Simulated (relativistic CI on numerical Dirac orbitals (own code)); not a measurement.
**Sensitivity of the levels of Rf⁴⁶⁺ to α and to the nuclear radius**

Method of calculation: Dirac-Coulomb-Breit CI, KLI orbitals optimised for each configuration, derivatives by finite differences, unscaled Slater integrals, QED left out (own radial code, finite nucleus).

Configurations in the expansion (outside the closed core [Ar] 3d10 4s2): 4p⁶4d¹⁰4f¹², 4p⁶4d⁹4f¹³, 4p⁶4d¹⁰4f¹¹5s, 4p⁶4d⁸4f¹⁴, 4p⁶4d¹⁰4f¹⁰5s², 4p⁶4d¹⁰4f¹¹5p, 4p⁵4d¹⁰4f¹³, 4p⁶4d¹⁰4f¹¹5d. Levels of other configurations are missing.

With x = (α/α₀)² − 1 an excitation energy changes as ω = ω₀ + qx; K = 2q/ω₀ is the relative enhancement. Terms are leading LS components, so labels can repeat. The field-shift factor is F = δν/δ⟨r²⟩ for the transition from the lowest level.

Lowest level 4p⁶4d¹⁰4f¹² ³H6.

| Level | ω₀ (cm⁻¹) | q (cm⁻¹) | F (GHz/fm²) |
| --- | --- | --- | --- |
| 4p⁶4d¹⁰4f¹² ³F4 | 14866 | -1158 | 0.364 |
| 4p⁶4d¹⁰4f¹² ¹D2 | 73371 | 3026 | 3.79 |
| 4p⁶4d¹⁰4f¹² ³P0 | 168182 | 10890 | 10 |
| 4p⁶4d¹⁰4f¹² ³H5 | 192929 | 184000 | 43.2 |
| 4p⁶4d¹⁰4f¹² ¹G4 | 211951 | 184900 | 44.1 |
| 4p⁶4d¹⁰4f¹² ³F3 | 217282 | 185900 | 44.5 |
| 4p⁶4d¹⁰4f¹² ³P2 | 269247 | 187200 | 47.2 |
| 4p⁶4d¹⁰4f¹² ¹I6 | 282594 | 177400 | 46.3 |
| 4p⁶4d¹⁰4f¹² ³P1 | 304724 | 187900 | 48.8 |
| 4p⁶4d¹⁰4f¹² ³H4 | 402388 | 369900 | 87.5 |
| 4p⁶4d¹⁰4f¹² ¹D2 | 453321 | 367300 | 89.2 |
| 4p⁶4d¹⁰4f¹² ¹S0 | 576704 | 363500 | 94.9 |
| 4p⁶4d¹⁰4f¹¹5s ⁵I°8 | 2811114 | -3.276e+06 | 15500 |

At this charge energies of transitions that change n are usually good to better than 1 %, and those within a shell (Δn = 0) to a few per cent.

(1) Which transition from the lowest level has the largest |K|?

Answers

(1) 4p⁶4d¹⁰4f¹¹5s ⁵I°8 at 2811114 cm⁻¹, K = -2.33.
